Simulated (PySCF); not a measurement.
C₇H₁₀Si.
Numbering: `[CH:1]#[C:2][C@@H:3]1[CH2:4][CH2:5][Si@H:6]1[CH:7]=[CH2:8]`

Cartesian coordinates in Å at the GFN2-xTB level; atoms count from 1:
```xyz
18
C7H10Si angstrom
C      1.737    2.922    0.587
C      1.366    1.784    0.648
C      0.930    0.419    0.663
C      1.872   -0.572   -0.061
C      0.839   -1.394   -0.853
Si    -0.526   -0.099   -0.503
C     -2.087   -0.707    0.347
C     -3.311   -0.336    0.008
H      2.062    3.919    0.557
H      0.760    0.114    1.699
H      2.538   -0.033   -0.733
H      2.483   -1.164    0.621
H      0.658   -2.366   -0.397
H      1.125   -1.570   -1.887
H     -0.804    0.840   -1.592
H     -1.972   -1.405    1.168
H     -4.191   -0.701    0.516
H     -3.489    0.355   -0.799
```

NICS = −σ at a ghost point: NICS(0) at the centroid of the ring atoms, NICS(1) 1 Å to either side along the normal of their mean plane, zz for the tensor component along that normal. Level: GIAO PBE0/pcSseg-1 (PySCF, non-relativistic, gas phase) on the GFN2-xTB geometry, one conformer.

Ring bond lengths (Å), with Mayer bond orders in brackets: C3–C4 1.547 (0.97), C4–C5 1.539 (1.01), C5–Si6 1.914 (0.93), Si6–C3 1.936 (0.82).

**Question.** What do the NICS probes read (ppm)?

**Answer.** 
| ring | type | NICS(0) | NICS(1), two faces | NICS(1)zz, two faces | rms pucker (Å) | centre to ring atoms, mean (Å) |
| --- | --- | --- | --- | --- | --- | --- |
| C3–C4–C5–Si6 | 4-membered ring with Si; formal bonds all single | 0.6 | -0.3 / -1.0 | 5.1 / 4.4 | 0.09 | 1.22 |

**Question.** What can be read from them?

**Answer.** 
- C3–C4–C5–Si6: mean NICS(1)zz 4.8 ppm, deshielded. C3, C4, C5, Si6 have four or more neighbours, so the value isn't read as a sign of a π ring current.

**Question.** What is the mean of the two in-plane components of NICS at the second NICS(1) probe listed for ring C3–C4–C5–Si6, 1 Å off the ring?

**Answer.** The isotropic value is a third of the trace: (3 × -1.0 − (4.4))/2 = -3.7 ppm.

**Question.** Give the inner angles of the rings and the Hirshfeld charges of the ring atoms.

**Answer.** 
- C3–C4–C5–Si6: C3 90.3° (-0.101 e), C4 100.0° (-0.065 e), C5 91.3° (-0.166 e), Si6 75.8° (+0.382 e); sum 357.4° against 360° for a flat convex ring.

**Question.** What are the shieldings of the ring atoms and their hydrogens in the same run (means over atoms taken as equivalent)?

**Answer.** 
```
atoms                  environment  σ isotropic (ppm)  principal values of the symmetric part, first atom (ppm)
   C3  sp3 carbon bound to silicon              166.0                                       144.5, 175.1, 178.3
   C4    four-membered-ring carbon              157.3                                       140.1, 152.5, 179.4
   C5  sp3 carbon bound to silicon              174.4                                       153.9, 174.4, 194.9
  Si6                  SiH silicon              349.0                                       323.8, 345.4, 377.8
  H10             methine hydrogen              29.08                                          25.1, 29.2, 32.9
  H11           methylene hydrogen              29.47                                          25.8, 29.2, 33.4
  H12           methylene hydrogen              29.07                                          25.0, 27.2, 35.0
  H13           methylene hydrogen              30.29                                          27.2, 27.9, 35.8
  H14           methylene hydrogen              30.27                                          26.2, 27.4, 37.1
  H15                Si–H hydrogen              26.64                                          24.1, 25.8, 30.0
```

Hardware: one thread of an Arm Neoverse V1 (shared host). Cost: 30 s, 0.91 GiB resident at most. This is the whole shielding run at PBE0/pcSseg-1, SCF included.
